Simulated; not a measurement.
Results of a calculation; reference values are marked as such.
Neutral roentgenium inside a hard spherical wall (all orbitals vanish at R), configuration held at [Rn] 5f14 6d10 7s1 and not refilled when levels cross. Code: a radial shooting solver on a logarithmic mesh with Libxc functionals. Model: scalar-relativistic Kohn-Sham, LDA (Slater exchange, VWN5 correlation), spin-polarised, spherical densities, point nucleus; open shells are filled with parallel spins first (spin-orbit coupling, left out, can overturn this in heavy ions). Eigenvalues in eV for spin up, with the zero of energy where the potential of the charges vanishes at infinity; a dash marks a level that is unbound or too diffuse for the functional's potential to be trusted. A positive occupied level is held by the wall or, in an anion where self-interaction has pushed it up, behind a barrier. The pressure on the wall is -dE/dV.

\begin{tabular}{lrrrrrrrrr}
R (bohr) & E (hartree) & kinetic (hartree) & e(5f) & e(6p) & e(7s) & e(6d) & e(7p, empty) & e(7d, empty) & pressure (GPa) \\ \hline
free & -45901.7918 & 61345.790 & -63.186 & -56.431 & -9.009 & -6.738 & -1.017 & - & 0 \\
20 & -45901.7918 & 61345.790 & -63.186 & -56.431 & -9.009 & -6.738 & -1.017 & 0.987 & < 0.0001 \\
12 & -45901.7918 & 61345.790 & -63.185 & -56.431 & -9.009 & -6.738 & -0.985 & 2.256 & < 0.0001 \\
10 & -45901.7918 & 61345.790 & -63.181 & -56.427 & -9.006 & -6.735 & -0.906 & 3.132 & 0.00136 \\
6 & -45901.7758 & 61345.926 & -62.588 & -55.858 & -8.523 & -6.230 & 0.921 & 10.013 & 1.59 \\
3.5 & -45900.8952 & 61350.565 & -52.544 & -46.805 & 2.068 & 2.467 & 20.716 & 47.656 & 301 \\
3 & -45899.5552 & 61356.652 & -44.197 & -39.643 & 13.492 & 10.421 & 39.449 & 76.168 & 1110 \\
2.5 & -45895.6559 & 61373.493 & -28.307 & -26.010 & 40.641 & 27.392 & 80.774 & 132.61 & 4930 \\
\end{tabular}

Cost: 8 timed runs behind this took 0.48 to 0.57 s of wall time each (median 0.53 s), on one thread of Arm Neoverse N1. The hosts were shared with other jobs, which can slow a run.
